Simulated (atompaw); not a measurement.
**Building the PAW (atompaw) potential for O (Z = 8) (LDA (PW92), scalar-relativistic).**

atompaw 4.2.0.5 was run on this input:

```
O 8
LDA-PW scalarrelativistic loggrid 1500 logderivrange -6 5 276
2 2 0 0 0 0
2 1 2
0 0 0
c
v
v
1
2.10 1.55 2.05 1.20
y
-0.25
n
y
-2.05
n
custom rrkj gramschmidtortho besselshape
bessel
2.10
2.10
2.10
2.10
PWSCFOUT
UPFDX 0.0125d0 UPFXMIN -7.d0 UPFZMESH 8.d0
END
```

Command:

```bash
atompaw < O.input > O.log
```

The program printed (summary file):

```
Completed calculations for O (AE)

 Exchange-correlation type: LDA, Perdew-Wang correlation

 Radial integration grid is logarithmic
 r0 =   9.4606701E-04 h =   7.5685361E-03   n =      1500 rmax =   8.0000000E+01

 Scalar relativistic calculation

 AEatom converged in  19 iterations
   nz     =   8.00
   delta  =       1.738496224090E-17

 All Electron Orbital energies:
  n  l      occupancy      energy
  1  0      2.0000000E+00 -4.0708297E+01
  2  0      2.0000000E+00 -4.2645990E+00
  2  1      2.0000000E+00 -3.1866261E+00

 Total energy
   Total                    :     -145.35586678220588

 ---
 Completed calculations for O (SC)

 Exchange-correlation type: LDA, Perdew-Wang correlation

 Radial integration grid is logarithmic
 r0 =   9.4606701E-04 h =   7.5685361E-03   n =      1500 rmax =   8.0000000E+01

 Scalar relativistic calculation

 SCatom converged in   1 iterations
   nz     =   8.00
   delta  =       6.978741002231E-20

 Valence Electron Orbital energies:
  n  l      occupancy      energy
   2  0      2.0000000E+00 -4.2645990E+00
   2  1      2.0000000E+00 -3.1866261E+00

 Total energy
   Total                    :     -145.35586678212869
   Valence                  :      -36.47326534589713

 PAW parameters:
       lmax =            1
         rc =    2.1142365074074272
        irc =         1020
   rc_shape =    1.5499473334357516
    rc_vloc =    2.0511607642555796
    rc_core =    1.2071788000752761
   Vloc: truncated form - Vps(r)=A.sin(qr)/r for r<rc
   Projector type: RRKJ pseudization + Gram-Schmidt ortho.
   Bessel compensation charge shape zeroed at   1.5499E+00

 Number of basis functions     4
 No.   n  nodes  l      Energy         Cp coeff         Occ
  1    2    1    0   -0.4264599E+01  0.1000000E+01  0.2000000E+01
  2  999    2    0   -0.2500000E+00  0.7379250E+00  0.0000000E+00
  3    2    0    1   -0.3186626E+01  0.1000000E+01  0.2000000E+01
  4  999    1    1   -0.2050000E+01  0.5043179E+00  0.0000000E+00

 Eigenvalues of overlap operator (in the basis of projectors):
    1        9.86654293E-02
    2        1.01261147E+00
    3        5.41845472E+00
    4        8.88240264E+00

 Orbital leakage outside PAW augmentation regions
   orb  is_core?  %out_of_sphere
   1 0    T           0.00
   2 0    F           2.26
   2 1    F           3.19

 Summary of PAW energies
   Total valence energy     :    -36.47326538634128
   Smooth energy            :     16.71567854431257
   One center               :    -53.18894393065386
   Smooth kinetic           :      4.88980289395165
   Vloc energy              :      4.54191333864262
   Smooth exch-corr         :     -1.84219702831272
   One-center xc            :    -11.70217867266943
```

The run took about 0.38 s on one core of a shared server CPU.
